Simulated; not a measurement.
A made-up structure of C2H4BN, singlet:

```xyz
8
angstrom
C -0.7261 1.2565 -0.1645
C 0.0396 0.1790 -0.1156
B 1.1283 -0.8536 -0.2977
N 0.0474 -1.0775 0.5121
H -0.4322 2.0976 -0.7776
H -1.6519 1.3312 0.3949
H -0.0110 0.8584 -0.9278
H -0.5341 -1.5970 1.1485
```

It is relaxed with PBE-D4/def2-SVP and then PBE0-D4/def2-TZVP. Atoms count as bonded within 1.22 times the sum of their covalent radii (H–H: 0.88 Å). The end point is not checked to be a true minimum.

Q: Does its bonding change? (Judge from chemistry; the calculation decides.)

A: By the calculation: Yes. Formed: none; broken: C2–H7.

Where it ends: The first stage lowers the energy by 3.80 eV in 18 steps. It ends as C₂H₄BN ([CH3][C]1[B][NH]1):
```
atom    x (Å)    y (Å)    z (Å)
  C1  -0.6978   1.1413  -0.3996
  C2   0.2191   0.0379  -0.1148
  B3   1.4857  -0.9509  -0.0866
  N4   0.1431  -0.9938   0.6262
  H5  -0.1959   2.0819  -0.1546
  H6  -1.6514   1.0800   0.1321
  H7  -0.8761   1.1739  -1.4784
  H8  -0.5667  -1.3757   1.2479
```

Labels in which every atom is bracketed show which atoms are joined, not bond orders.

For scale, one of the runs: PBE0-D4/def2-TZVP relaxation, 148 basis functions, launched by `dft run in.yaml --threads 2 --pin off --events-out ev --progress --plain --max-ram 4352MiB`. The run took about 19 s on 2 CPU threads of a Oxide Virtual Turin-like (shared host).
